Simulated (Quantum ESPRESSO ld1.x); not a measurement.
The numbers below are computed, except where a source is named.
Question: All-electron atom: the americium ion Am+ in [Rn] 5f7 7s1. Code: ld1.x of Quantum ESPRESSO 7.5. Model: Dirac Kohn-Sham, PBEsol, spin-unpolarised, spherical densities, point nucleus; open shells fill j = l - 1/2 first. Some entries of the table are withheld. Estimate them.

| orbital | occ. | eigenvalue (eV) | <1/r> (bohr^-1) |
|---|---|---|---|
| 1s1/2 | 2 | -125303 | 130.6 |
| 2s1/2 | 2 | -23692.3 | 33.24 |
| 2p1/2 | 2 | -22862.2 | 33.09 |
| 2p3/2 | 4 | -18365.4 | 23.65 |
| 3s1/2 | 2 | -6044.58 | 12.03 |
| 3p1/2 | 2 | -5668.65 | (1) |
| 3p3/2 | 4 | -4623.71 | (2) |
| 3d3/2 | 4 | -4038.75 | 9.319 |
| 3d5/2 | 6 | -3830.80 | 8.833 |
| 4s1/2 | 2 | -1571.53 | 5.160 |
| 4p1/2 | 2 | -1400.89 | 5.042 |
| 4p3/2 | 4 | -1123.94 | 4.182 |
| 4d3/2 | 4 | (3) | 4.006 |
| 4d5/2 | 6 | (4) | 3.835 |
| 4f5/2 | 6 | -451.541 | 3.581 |
| 4f7/2 | 8 | -438.062 | 3.516 |
| 5s1/2 | 2 | -356.991 | 2.312 |
| 5p1/2 | 2 | -289.194 | 2.198 |
| 5p3/2 | 4 | -220.994 | 1.874 |
| 5d3/2 | 4 | -122.346 | 1.652 |
| 5d5/2 | 6 | -112.220 | 1.585 |
| 6s1/2 | 2 | -56.6926 | 0.9628 |
| 6p1/2 | 2 | -37.1523 | 0.8480 |
| 6p3/2 | 4 | -26.5716 | 0.7078 |
| 5f5/2 | 6 | -9.0485 | (5) |
| 7s1/2 | 1 | -9.0173 | 0.3379 |
| 5f7/2 | 1 | -7.9030 | (6) |

Answer: 
(1) 3p1/2 <1/r> (bohr^-1): 11.92
(2) 3p3/2 <1/r> (bohr^-1): 9.414
(3) 4d3/2 eigenvalue (eV): -855.433
(4) 4d5/2 eigenvalue (eV): -805.096
(5) 5f5/2 <1/r> (bohr^-1): 1.023
(6) 5f7/2 <1/r> (bohr^-1): 0.9871

Timing: the run behind this took 1.1 s of wall time on one thread (processor not recorded).
